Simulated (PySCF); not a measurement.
Atoms are numbered as in `[CH:1]#[C:2][GeH2:3][CH:4]=[O:5]`. Each H is labelled by its parent atom.

Geometry: PBE0-D3(BJ)/def2-SVP; GIAO absolute shieldings from PySCF 2.14.0 with density-fitted response routines, gas phase, non-relativistic, averaged over equivalent atoms.

At PBE0/pcSseg-1 (129 basis functions, 15 s wall time on 1 thread of an Arm Neoverse V1, shared host):
```
 atoms  σ (ppm)
    C4    -51.2
    C1     79.7
    C2    101.9
   Ge3   1591.7
    O5   -588.1
 H(C4)    19.33
H(Ge3)    26.93
 H(C1)    28.90
```

Question: What do these become at wB97X-D/pcSseg-2?

Answer: 
| atoms | σ at wB97X-D/pcSseg-2 | change |
| --- | --- | --- |
| C4 | -62.4 | -11.2 |
| C1 | 77.4 | -2.3 |
| C2 | 98.7 | -3.2 |
| Ge3 | 1582.9 | -8.8 |
| O5 | -572.9 | +15.2 |
| H(C4) | 19.20 | -0.13 |
| H(Ge3) | 27.10 | +0.17 |
| H(C1) | 29.09 | +0.19 |

The largest change is at O5 (carbonyl oxygen). Cost: 263 basis functions, 40 s wall time on 1 thread of an Arm Neoverse V1, shared host. The order of the carbon signals is the same at both levels.

Relativistic effects, spin–orbit coupling among them, are left out; they matter for Ge and for the light atoms bonded to it.
